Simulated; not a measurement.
The nickel ion Ni1.25+, configuration [Ar] 3d(up 4.75, down 4) (fractional occupations, a model configuration). All-electron calculation, non-relativistic Kohn-Sham, PBEsol, spin-polarised, spherical densities, point nucleus. Program: a radial shooting solver on a logarithmic mesh with Libxc functionals.

X-ray form factor f0, the Fourier transform of the density (f0(0) = 26.75):

sin(theta)/lambda (1/angstrom)  f0 (electrons)
0.05                                    26.408
0.1                                     25.447
0.15                                    24.034
0.2                                     22.358
0.25                                    20.578
0.3                                     18.809
0.4                                     15.563
0.5                                     12.899
0.6                                     10.854
0.8                                      8.270
1                                        6.914
1.25                                     5.896
1.5                                      5.068
2                                        3.578

Run time: the calculation behind this took 0.14 s of wall time on one thread (processor not recorded).
